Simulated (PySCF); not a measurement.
- geometry: GFN2-xTB
- σ from GIAO-PBE0/pcSseg-1
- program: PySCF
- single conformer, no solvent, relativity neglected, fast rotation and ring inversion assumed for equivalent nuclei

Scale: ¹H (31.72 ppm) and ¹³C (186.93 ppm) vs TMS (reference shieldings calculated alike). Shifts are as computed. Against solution values, carbons near 30 ppm lie about +3 ppm off and those near 130 ppm about +5 ppm. Of 1211 compounds with measured shifts, 218 miss one by over three times the rms of a fit or turn the order of signals round; such compounds aren't used in these exercises.

**Question.** Order these molecules by the shift of their most shielded carbon-bound hydrogen, lowest δ first.
A. C1[C@H]2C[C@H]3[C@@H]1[C@@H]23
B. C/C=N\N(C)C(C)(C)C
C. [SiH3]c1cccnn1

**Answer.** B (1.21 ppm, hydrogen on a methyl carbon), A (1.70 ppm, hydrogen on an sp3 CH2 in a ring), C (7.34 ppm, hydrogen on an aromatic CH).

**Question.** Order these molecules by the shift of their most deshielded carbon-bound hydrogen, lowest δ first.
A. C/C=N\N(C)C(C)(C)C
B. C1[C@H]2C[C@H]3[C@@H]1[C@@H]23
C. [SiH3]c1cccnn1
D. C=CC(=C)CC

**Answer.** B (2.89 ppm, hydrogen on a three-membered-ring carbon), A (5.87 ppm, hydrogen on a C=N carbon), D (6.59 ppm, hydrogen on an alkene CH), C (9.50 ppm, hydrogen on an aromatic CH next to a ring nitrogen).

**Question.** How many ¹³C and ¹H signals does each give (equivalence by symmetry and fast rotation, but not about amide C–N or C=N bonds)? `C=CC(=C)CC`, `C1[C@H]2C[C@H]3[C@@H]1[C@@H]23`, `C#C/C=C\CC`, `C1=CCCCC1`, `[SiH3]c1cccnn1`, `C/C=N\N(C)C(C)(C)C`

**Answer.** C=CC(=C)CC: 6 C, 7 H; C1[C@H]2C[C@H]3[C@@H]1[C@@H]23: 4 C, 5 H; C#C/C=C\CC: 6 C, 5 H; C1=CCCCC1: 3 C, 3 H; [SiH3]c1cccnn1: 4 C, 4 H; C/C=N\N(C)C(C)(C)C: 5 C, 4 H.

Cost: 6 timed runs behind this (PBE0/pcSseg-1 NMR shielding; inputs of 13 to 25 atoms) took 12 s to 2.3 min of wall time each (median 21 s), on one thread of various Arm Neoverse and Intel Xeon processors (where recorded). Some hosts were shared with other jobs, which can slow a run.
